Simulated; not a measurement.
The tungsten ion W+, configuration [Xe] 4f14 5d4 6s1 (the NIST ground configuration). Method: Dirac Kohn-Sham, PBE, spin-unpolarised, spherical densities, finite nucleus; open shells fill j = l - 1/2 first; Fermi nuclear charge, rms radius 5.3658 fm; computed with a radial shooting solver on a logarithmic mesh with Libxc functionals.

Spin-orbit splittings of the eigenvalues, e(l+1/2) - e(l-1/2), with zeta = 2 splitting/(2l+1) and mean radii in bohr:

| shell | occ. | splitting (eV) | zeta (eV) | <r> j=l-1/2 | <r> j=l+1/2 |
|---|---|---|---|---|---|
| 2p | 6 | 1353 | 901.8 | 0.06365 | 0.07161 |
| 3p | 6 | 292.5 | 195.0 | 0.1906 | 0.2053 |
| 3d | 10 | 63.61 | 25.44 | 0.1797 | 0.1842 |
| 4p | 6 | 67.78 | 45.19 | 0.4546 | 0.4878 |
| 4d | 10 | 12.49 | 4.996 | 0.5047 | 0.5162 |
| 4f | 14 | 2.237 | 0.6391 | 0.6032 | 0.6130 |
| 5p | 6 | 9.774 | 6.516 | 1.179 | 1.284 |
| 5d | 4 | 0.7641 | 0.3056 | 1.940 | 2.015 |
| 6p | 0 | 0.7735 | 0.5157 | 3.732 | 4.044 |

Run time: the calculation behind this took 0.31 s of wall time on one thread (processor not recorded).
